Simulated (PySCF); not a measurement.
Ga(F)3(NH3) (F₃GaH₃N), SMILES N.[Ga]([F])([F])[F] (of its parts, which are bonded in the computed structure), neutral, multiplicity 1.

Geometry: PBE-D3(BJ)/def2-SVP. The structure was generated by enumeration; whether it is a known compound was not checked.

Computed with PBE-D3(BJ)/def2-SVP (PySCF 2.14.0).

Frequencies are harmonic and unscaled.

Modes within 1.5 cm⁻¹ of each other (mostly degenerate sets) share a row, with their intensities summed.

Computed vibrational spectrum:
```tsv
mode	ν (cm⁻¹)	IR (km/mol)	moving atoms (share of kinetic energy)
1–2	103	10.2	F 45 %, N 28 %, H 20 %
3	145	0.0	H 98 %
4–5	176	30.7	F 83 %, Ga 15 %
6	209	72.3	F 63 %, Ga 30 %
7	395	11.3	N 64 %, Ga 19 %, H 17 %
8–9	615	32.5	H 74 %, N 16 %, F 10 %
10	622	11.9	F 98 %
11–12	703	199.9	F 65 %, Ga 29 %
13	1144	170.0	H 82 %, N 18 %
14–15	1564	51.9	H 95 %
16	3381	20.5	H 98 %
17–18	3513	132.1	H 92 %, N 8 %
```
